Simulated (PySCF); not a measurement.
N-ethenylpropan-2-imine (C5H9N), SMILES C(C)(=NC=C)C. Atoms are numbered in the order given.

```xyz
15

C      2.1364    -0.5997     0.7748
C      1.5539    -0.3436    -0.4083
N      0.4509     0.4696    -0.6304
C     -0.7224     0.2607    -0.1719
C     -1.1573    -0.9488     0.6240
C     -1.7932     1.2844    -0.4469
H      1.7243    -0.2117     1.7102
H      3.0701    -1.1635     0.8229
H      2.0266    -0.7005    -1.3334
H     -1.3746    -0.6581     1.6660
H     -2.0944    -1.3544     0.2091
H     -0.3893    -1.7324     0.6409
H     -2.2332     1.6474     0.4978
H     -2.6175     0.8364    -1.0281
H     -1.3729     2.1315    -1.0037
```
Charge 0, spin multiplicity 1.

Coordinates come from a B3LYP-D3(BJ)/def2-SVP optimisation. One conformer was computed; it need not be the lowest.

Level of theory: r2SCAN/def2-TZVP (PySCF).

ESP charges are fitted to the potential on shells at 1.4 to 2.0 van der Waals radii. Atomic charges (e):

| atom | IAO | ESP fit | meta-Löwdin | Mulliken |
|---|---|---|---|---|
| C1 | -0.39 | -0.60 | -0.33 | -0.32 |
| C2 | -0.03 | 0.20 | -0.01 | [?] |
| N3 | -0.28 | -0.57 | -0.25 | [?] |
| C4 | 0.21 | 0.74 | 0.19 | 0.13 |
| C5 | -0.47 | -0.60 | -0.38 | [?] |
| C6 | -0.45 | -0.68 | -0.36 | [?] |
| H7 | 0.15 | 0.23 | 0.12 | [?] |
| H8 | 0.15 | 0.19 | 0.13 | [?] |
| H9 | 0.15 | 0.10 | 0.12 | 0.11 |
| H10 | 0.16 | 0.16 | 0.13 | 0.12 |
| H11 | 0.15 | 0.16 | 0.13 | 0.12 |
| H12 | 0.16 | 0.15 | 0.13 | 0.14 |
| H13 | 0.15 | 0.18 | 0.13 | 0.11 |
| H14 | 0.15 | 0.17 | 0.13 | 0.11 |
| H15 | 0.17 | 0.18 | 0.13 | 0.12 |

Task: What belongs in the gaps? (The exact figures need the calculation; the answer reports its results.)

Result: 
- C2, Mulliken: 0.00
- N3, Mulliken: -0.24
- C5, Mulliken: -0.36
- C6, Mulliken: -0.30
- H7, Mulliken: 0.12
- H8, Mulliken: 0.12

Task: Give the Mayer and Wiberg (Löwdin basis) orders of the bonds. (Estimate from the structure and the level; the computed values follow.)

Result: 
| bond | Mayer | Wiberg |
|---|---|---|
| C1–C2 | 1.81 | 2.12 |
| C2–N3 | 1.07 | 1.48 |
| N3–C4 | 1.87 | 2.09 |
| C4–C5 | 0.98 | 1.24 |
| C4–C6 | 0.97 | 1.25 |
| C1–H7 | 0.97 | 0.89 |
| C1–H8 | 0.96 | 0.89 |
| C2–H9 | 0.96 | 0.83 |
| C5–H10 | 0.95 | 0.88 |
| C5–H11 | 0.96 | 0.88 |
| C5–H12 | 0.97 | 0.89 |
| C6–H13 | 0.95 | 0.89 |
| C6–H14 | 0.96 | 0.89 |
| C6–H15 | 0.97 | 0.89 |
